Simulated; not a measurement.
Relaxation of SnH3 (intended: SMILES [SnH3]; all coordinates scaled by 1.25). Method: frozen-core CCSD(T)/def2-TZVP with def2 ECPs, unrestricted as run.

Input:
```yaml
crystal:
  periodic: [false, false, false]
  atoms:
    - { symbol: Sn, position_ang: [0.6862, 0.1345, -0.3003] }
    - { symbol: H, position_ang: [0.6406, -0.5718, 1.8345] }
    - { symbol: H, position_ang: [-0.7454, 1.8615, -0.225] }
    - { symbol: H, position_ang: [-0.5814, -1.4242, -1.3092] }
basis:
  gaussian: { orbitals: def2-TZVP }
correlation:
  method: ccsd_t
scf:
  omitted_lower_state_checks: [cluster_reference, increment]
magnetization:
  spin_polarized: true
  initial_magnetization: 1
relax:
  f_tol: 0.004
  max_steps: 150
  escape_saddle: false
```

Output:

```
[...]
perturbative tasks: 10976 of 31360
perturbative tasks: 12544 of 31360
perturbative tasks: 14112 of 31360
perturbative tasks: 15680 of 31360
perturbative tasks: 17248 of 31360
perturbative tasks: 18816 of 31360
perturbative tasks: 20384 of 31360
perturbative tasks: 21952 of 31360
perturbative tasks: 23520 of 31360
perturbative tasks: 25088 of 31360
perturbative tasks: 26656 of 31360
perturbative tasks: 28224 of 31360
perturbative tasks: 29792 of 31360
perturbative correction -0.20148132 eV, -0.0074043021 hartree
the calculation of the forces begins
relax step   6: F+E_penalty+E_count = -5860.84392574 eV  Δ(F+E_penalty+E_count) = -1.092e-2 eV  max|allowed force component| = 1.120e-1 eV/Å  Δτ_max = 0.0672 Å  (32 SCF iters, accepted)
these checks for a lower state are left out or cut short: starts, cluster_reference, orbital_swaps, neighbouring_geometries, increment
integrals: 0.06 GiB planned
695 factors; integrals over basis functions are off by at most 6.3e-4 eV
mean field: 0.14 GiB planned
mean field -5851.75561284 eV, -215.0480523093 hartree, gradient 1.5e-6 eV, S^2 0.753945; 0 other end points of the search recorded, 0 dependent functions left out
4 core orbitals not correlated
reference -5851.75561284 eV, -215.0480523093 hartree; 9, 8 occupied and 55, 56 virtual orbitals, 695 factors
densities: 0.40 GiB planned
second order -8.49024352 eV of doubles, -0.00000000 eV of singles
coupled cluster: 0.30 GiB planned
cycle   1  -8.57268755 eV  change   -8.2e-2 eV  update   7.6e-2  0.45 s
cycle   2  -8.86193178 eV  change   -2.9e-1 eV  update   2.5e-2  0.43 s
cycle   3  -8.89138411 eV  change   -2.9e-2 eV  update   1.0e-2  0.41 s
cycle   4  -8.88763797 eV  change    3.7e-3 eV  update   2.9e-3  0.41 s
cycle   5  -8.88752943 eV  change    1.1e-4 eV  update   8.1e-4  0.41 s
cycle   6  -8.88742263 eV  change    1.1e-4 eV  update   3.2e-4  0.40 s
cycle   7  -8.88748361 eV  change   -6.1e-5 eV  update   1.0e-4  0.42 s
cycle   8  -8.88750847 eV  change   -2.5e-5 eV  update   3.4e-5  0.39 s
cycle   9  -8.88750454 eV  change    3.9e-6 eV  update   1.3e-5  0.41 s
cycle  10  -8.88750435 eV  change    1.9e-7 eV  update   4.6e-6  0.44 s
cycle  11  -8.88750344 eV  change    9.1e-7 eV  update   1.8e-6  0.42 s
perturbative tasks: 0 of 31360
perturbative tasks: 1568 of 31360
perturbative tasks: 3136 of 31360
perturbative tasks: 4704 of 31360
perturbative tasks: 6272 of 31360
perturbative tasks: 7840 of 31360
perturbative tasks: 9408 of 31360
perturbative tasks: 10976 of 31360
perturbative tasks: 12544 of 31360
perturbative tasks: 14112 of 31360
perturbative tasks: 15680 of 31360
perturbative tasks: 17248 of 31360
perturbative tasks: 18816 of 31360
perturbative tasks: 20384 of 31360
perturbative tasks: 21952 of 31360
perturbative tasks: 23520 of 31360
perturbative tasks: 25088 of 31360
perturbative tasks: 26656 of 31360
perturbative tasks: 28224 of 31360
perturbative tasks: 29792 of 31360
perturbative correction -0.20193763 eV, -0.0074210709 hartree
the calculation of the forces begins
relax step   7: F+E_penalty+E_count = -5860.84505390 eV  Δ(F+E_penalty+E_count) = -1.128e-3 eV  max|allowed force component| = 1.899e-2 eV/Å  Δτ_max = 0.0170 Å  (33 SCF iters, accepted)
these checks for a lower state are left out or cut short: starts, cluster_reference, orbital_swaps, neighbouring_geometries, increment
integrals: 0.06 GiB planned
695 factors; integrals over basis functions are off by at most 6.3e-4 eV
mean field: 0.14 GiB planned
mean field -5851.75527266 eV, -215.0480398082 hartree, gradient 1.6e-6 eV, S^2 0.753956; 0 other end points of the search recorded, 0 dependent functions left out
4 core orbitals not correlated
reference -5851.75527266 eV, -215.0480398082 hartree; 9, 8 occupied and 55, 56 virtual orbitals, 695 factors
densities: 0.40 GiB planned
second order -8.49132007 eV of doubles, -0.00000000 eV of singles
coupled cluster: 0.30 GiB planned
cycle   1  -8.57343643 eV  change   -8.2e-2 eV  update   7.6e-2  0.46 s
cycle   2  -8.86245614 eV  change   -2.9e-1 eV  update   2.5e-2  0.39 s
cycle   3  -8.89185533 eV  change   -2.9e-2 eV  update   1.0e-2  0.41 s
cycle   4  -8.88811251 eV  change    3.7e-3 eV  update   2.9e-3  0.39 s
cycle   5  -8.88800241 eV  change    1.1e-4 eV  update   8.1e-4  0.41 s
cycle   6  -8.88789656 eV  change    1.1e-4 eV  update   3.2e-4  0.43 s
cycle   7  -8.88795760 eV  change   -6.1e-5 eV  update   1.0e-4  0.42 s
cycle   8  -8.88798266 eV  change   -2.5e-5 eV  update   3.5e-5  0.41 s
cycle   9  -8.88797847 eV  change    4.2e-6 eV  update   1.3e-5  0.41 s
cycle  10  -8.88797841 eV  change    5.5e-8 eV  update   4.7e-6  0.40 s
cycle  11  -8.88797749 eV  change    9.2e-7 eV  update   1.8e-6  0.41 s
perturbative tasks: 0 of 31360
perturbative tasks: 1568 of 31360
perturbative tasks: 3136 of 31360
perturbative tasks: 4704 of 31360
perturbative tasks: 6272 of 31360
perturbative tasks: 7840 of 31360
perturbative tasks: 9408 of 31360
perturbative tasks: 10976 of 31360
perturbative tasks: 12544 of 31360
perturbative tasks: 14112 of 31360
perturbative tasks: 15680 of 31360
perturbative tasks: 17248 of 31360
perturbative tasks: 18816 of 31360
perturbative tasks: 20384 of 31360
perturbative tasks: 21952 of 31360
perturbative tasks: 23520 of 31360
perturbative tasks: 25088 of 31360
perturbative tasks: 26656 of 31360
perturbative tasks: 28224 of 31360
perturbative tasks: 29792 of 31360
perturbative correction -0.20183762 eV, -0.0074173958 hartree
the calculation of the forces begins
relax step   8: F+E_penalty+E_count = -5860.84508778 eV  Δ(F+E_penalty+E_count) = -3.388e-5 eV  max|allowed force component| = 3.005e-4 eV/Å  Δτ_max = 0.0019 Å  (35 SCF iters, accepted)
these checks for a lower state are left out or cut short: cluster_reference, increment
integrals: 0.06 GiB planned
695 factors; integrals over basis functions are off by at most 6.3e-4 eV
mean field: 0.14 GiB planned
mean field evaluation 96: about -5851.1440 eV, gradient 6.9e0 eV
mean field -5851.75527266 eV, -215.0480398082 hartree, gradient 1.6e-6 eV, S^2 0.753956; 1 other end points of the search recorded, 0 dependent functions left out
4 core orbitals not correlated
reference -5851.75527266 eV, -215.0480398082 hartree; 9, 8 occupied and 55, 56 virtual orbitals, 695 factors
densities: 0.40 GiB planned
second order -8.49132007 eV of doubles, -0.00000000 eV of singles
coupled cluster: 0.30 GiB planned
cycle   1  -8.57343644 eV  change   -8.2e-2 eV  update   7.6e-2  0.42 s
cycle   2  -8.86245613 eV  change   -2.9e-1 eV  update   2.5e-2  0.40 s
cycle   3  -8.89185531 eV  change   -2.9e-2 eV  update   1.0e-2  0.38 s
cycle   4  -8.88811251 eV  change    3.7e-3 eV  update   2.9e-3  0.41 s
cycle   5  -8.88800243 eV  change    1.1e-4 eV  update   8.1e-4  0.40 s
cycle   6  -8.88789653 eV  change    1.1e-4 eV  update   3.2e-4  0.39 s
cycle   7  -8.88795763 eV  change   -6.1e-5 eV  update   1.0e-4  0.42 s
cycle   8  -8.88798268 eV  change   -2.5e-5 eV  update   3.5e-5  0.40 s
cycle   9  -8.88797845 eV  change    4.2e-6 eV  update   1.3e-5  0.39 s
cycle  10  -8.88797842 eV  change    2.5e-8 eV  update   4.7e-6  0.37 s
cycle  11  -8.88797750 eV  change    9.2e-7 eV  update   1.8e-6  0.42 s
perturbative tasks: 0 of 31360
perturbative tasks: 1568 of 31360
perturbative tasks: 3136 of 31360
perturbative tasks: 4704 of 31360
perturbative tasks: 6272 of 31360
perturbative tasks: 7840 of 31360
perturbative tasks: 9408 of 31360
perturbative tasks: 10976 of 31360
perturbative tasks: 12544 of 31360
perturbative tasks: 14112 of 31360
perturbative tasks: 15680 of 31360
perturbative tasks: 17248 of 31360
perturbative tasks: 18816 of 31360
perturbative tasks: 20384 of 31360
perturbative tasks: 21952 of 31360
perturbative tasks: 23520 of 31360
perturbative tasks: 25088 of 31360
perturbative tasks: 26656 of 31360
perturbative tasks: 28224 of 31360
perturbative tasks: 29792 of 31360
perturbative correction -0.20183762 eV, -0.0074173958 hartree
the calculation of the forces begins
Total energy: -5860.84508778 eV, -215.3820843525 hartree
Atom 0 at     0.373274     0.073044    -0.164788 Å, force     0.000301     0.000046    -0.000104 eV/Å
Atom 1 at     0.572790    -0.447926     1.446442 Å, force    -0.000154     0.000017    -0.000089 eV/Å
Atom 2 at    -0.539556     1.512648    -0.204098 Å, force    -0.000073    -0.000084     0.000075 eV/Å
Atom 3 at    -0.406508    -1.137766    -1.077556 Å, force    -0.000073     0.000021     0.000118 eV/Å
Dipole moment:     0.044806     0.008766    -0.019778 e Å
Checks for a lower state left out: cluster_reference, increment
```

Vibrations at the relaxed geometry, end of the output:

```
perturbative tasks: 12544 of 31360
perturbative tasks: 14112 of 31360
perturbative tasks: 15680 of 31360
perturbative tasks: 17248 of 31360
perturbative tasks: 18816 of 31360
perturbative tasks: 20384 of 31360
perturbative tasks: 21952 of 31360
perturbative tasks: 23520 of 31360
perturbative tasks: 25088 of 31360
perturbative tasks: 26656 of 31360
perturbative tasks: 28224 of 31360
perturbative tasks: 29792 of 31360
perturbative correction -0.20184103 eV, -0.0074175210 hartree
the calculation of the forces begins
Total energy: -5860.84508550 eV, -215.3820842685 hartree
Atom 0 at     0.373274     0.073044    -0.164788 Å, force     0.000303     0.000050    -0.000104 eV/Å
Atom 1 at     0.572790    -0.447925     1.446442 Å, force    -0.000154     0.000020    -0.000085 eV/Å
Atom 2 at    -0.539556     1.512648    -0.204098 Å, force    -0.000072    -0.000086     0.000078 eV/Å
Atom 3 at    -0.406508    -1.137766    -1.077556 Å, force    -0.000077     0.000016     0.000112 eV/Å
Dipole moment:     0.044806     0.008767    -0.019777 e Å
Vibrations: 630.72 708.16 708.17 1928.83 1957.44 1957.44 cm⁻¹, zero-point energy 0.489165 eV
Checks for a lower state left out: cluster_reference, increment
```

Outcome: the intended bonds are there; minimum. Frozen orbitals beyond the core potentials: 4. Spin–orbit coupling is left out, which matters for heavy atoms. <S²> of the reference = 0.75. Bonds are judged by distance (1.2 times the sum of covalent radii, 1.32 for bridging hydrogen, 1.5 where pieces are held stiffly; atoms across a flat four-ring of two O, N, S or halogen bridges, and doubly bridged s-block atoms, are not joined).
